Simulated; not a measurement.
Reactions of H7NSiSn (`N[SiH2][SnH3]`).

Program: an electronic-structure code. Geometries: PBE0-D4/def2-TZVP. ΔE: electronic, gas phase. CBS: MP2 limit from def2 TZ/QZ plus the TZ coupled-cluster correction, frozen cores. This one scheme is used for every species. DFT in def2-TZVPP. No spin–orbit coupling; open shells (•) take unrestricted orbitals. def2 core potentials past Kr. For Se, Sn outer-core shells are correlated without core-valence functions, which leaves a few kJ/mol of doubt a bond. Scalar relativity is left out up to krypton. Each species was taken in one conformer, which may not be the lowest.

```
                                                               reaction  r2SCAN-D4 (kJ/mol)  PBE0-D4 (kJ/mol)  MP2/CBS(def2) (kJ/mol)  ωB97M-V (kJ/mol)
                 `N[SiH2][SnH3]` + `C[SeH]` → `C[Se][SnH3]` + `N[SiH3]`                 -50               -46                     -61               -51
                               `N[SiH2][SnH3]` → `N[SiH2]`• + `[SnH3]`•                 256               270                     298               279
                      `N[SiH2][SnH3]` + `CCl` → `ClC[SiH2][SnH3]` + NH₃                  46                42                      43                45
                            `N[SiH2][SnH3]` + H₂ → `[SiH3][SnH3]` + NH₃                  16                11                      24                16
                          `N[SiH2][SnH3]` + H–F → `F[SiH2][SnH3]` + NH₃                 -84               -76                     -75               -82
                         `N[SiH2][SnH3]` + HCl → `Cl[SiH2][SnH3]` + NH₃                 -55               -55                     -56               -53
`N[SiH2][SnH3]` + `N[Si](O)(Cl)Cl` → `N[SiH2]O[Si](N)(Cl)Cl` + `[SnH4]`                -111              -101                    -110              -116
                             `N[SiH2][SnH3]` → `[NH2][SnH3]` + `[SiH2]`                 334               330                     331               307
                       `N[SiH2][SnH3]` + CH₃OH → `CO[SiH2][SnH3]` + NH₃                 -45               -41                     -45               -43
                   `N[SiH2][SnH3]` + `CCN` → `CC[NH][SnH3]` + `N[SiH3]`                  38                46                      27                34
```

Give the CCSD(T)/CBS values in the same order. (Estimate.)

The program gave: -55, 291, 43, 16, -78, -53, -109, 311, -45, 31 kJ/mol.

Largest T1 diagnostic: 0.015, for `N[SiH2]`•.

Wall times of runs on species here (2 to 13 atoms): PBE0-D4/def2-TZVPP single point (24 runs), 0.05 to 4.6 s each on 2 to 4 threads, plus one NVIDIA H100 GPU for one of the runs; B97M-V/def2-TZVPP single point (21 runs), 0.15 to 16 s each on 2 to 4 threads; PBE0-D4/def2-TZVP relaxation (24 runs), 0.15 s to 3.9 min each on 2 to 4 threads, plus one NVIDIA H100 GPU for 2 of the runs; PBE0-D4/def2-TZVP vibrational analysis (21 runs), 0.15 s to 4.1 min each on 2 to 4 threads. They ran on various AMD EPYC and Arm Neoverse processors (where recorded). Some hosts and some GPUs were shared with other jobs. The program was a development build.
